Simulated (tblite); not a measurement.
Compound: C₉H₈O₂.
Bonds: O1–C2, C2–C3, C3–C4 (aromatic), C4–C5 (aromatic), C5–C6 (aromatic), C6–O7 (aromatic), O7–C8 (aromatic), C8–C9 (aromatic), C9–C10 (aromatic), C10–C11 (aromatic), C3–C11 (aromatic), C6–C10 (aromatic). Hydrogens: H12 on O1; H13, H14 on C2; H15 on C4; H16 on C5; H17 on C8; H18 on C9; H19 on C11.

The geometry is computed with GFN2-xTB (gas phase).

What internal coordinates does the optimisation give?

```tsv
bond	length (bohr)
O1–C2	2.672
C2–C3	2.852
C3–C4	2.647
C4–C5	2.608
C5–C6	2.619
C6–O7	2.556
O7–C8	2.559
C8–C9	2.556
C9–C10	2.702
C10–C11	2.629
C3–C11	2.612
C6–C10	2.665
O1–H12	1.821
C2–H13, C2–H14	2.071
C4–H15	2.042
C5–H16	2.037
C8–H17	2.028
C9–H18	2.023
C11–H19	2.039
```

Bonds in one row agree within 0.02 bohr and their mean is given. A selection of angles:
```tsv
angle	degrees
C2–O1–H12	108.6
O1–C2–C3	112.1
O1–C2–H13	110.3
O1–C2–H14	105.1
C3–C2–H13	110.1
C3–C2–H14	110.6
H13–C2–H14	108.5
C2–C3–C4	119.8
C2–C3–C11	119.6
C4–C3–C11	120.5
C3–C4–C5	122.0
C3–C4–H15	118.8
C5–C4–H15	119.1
C4–C5–C6	117.1
C4–C5–H16	121.9
C6–C5–H16	121.1
C5–C6–O7	127.8
C5–C6–C10	122.0
O7–C6–C10	110.2
C6–O7–C8	106.3
O7–C8–C9	112.6
O7–C8–H17	116.2
C9–C8–H17	131.2
C8–C9–C10	105.9
C8–C9–H18	127.1
C10–C9–H18	127.1
C9–C10–C11	135.2
C6–C10–C9	105.1
C6–C10–C11	119.8
C10–C11–H19	120.9
C3–C11–C10	118.6
C3–C11–H19	120.5
```

Dihedral angles: O1–C2–C3–C4 102° (anticlinal); H12–O1–C2–C3 -55° (synclinal). The mirror-image conformer, all signs reversed, is as good.

The 6-membered ring C3–C4–C5–C6–C10–C11 has internal angles of 117.1° to 122.0° (sum 720°, against 720° for a flat polygon); it is planar, 0.00 Å rms from its mean plane, widest ring torsion 1°. Of the pairs four or more bonds apart, H13···H15 is among the closest relative to their van der Waals radii: 2.36 Å, 98 % of the sum of Bondi's values. The C–O distances run from 1.353 Å (C6–O7, aromatic) to 1.414 Å (O1–C2, drawn single), a spread of 0.061 Å. The 5-membered ring C6–O7–C8–C9–C10 has internal angles of 105.1° to 112.6°; it is planar, 0.00 Å rms from its mean plane, widest ring torsion 0°. The C–C distances run from 1.353 Å (C8–C9, aromatic) to 1.509 Å (C2–C3, drawn single), a spread of 0.156 Å.

Point group: C1 (no symmetry element, even within 0.4 Å). GFN2-xTB frequencies show an imaginary mode (28i cm⁻¹), so the point is no minimum at that level. Torsions: H–O1–C2–C3 -55°, O1–C2–C3–C4 102°. 2 starts were optimised and ended at 0.00 and 1.99 kcal/mol (GFN2-xTB); the lowest of these is shown.

Run on one thread, Arm Neoverse V2, no GPU (shared host). These figures are those of the optimisation.
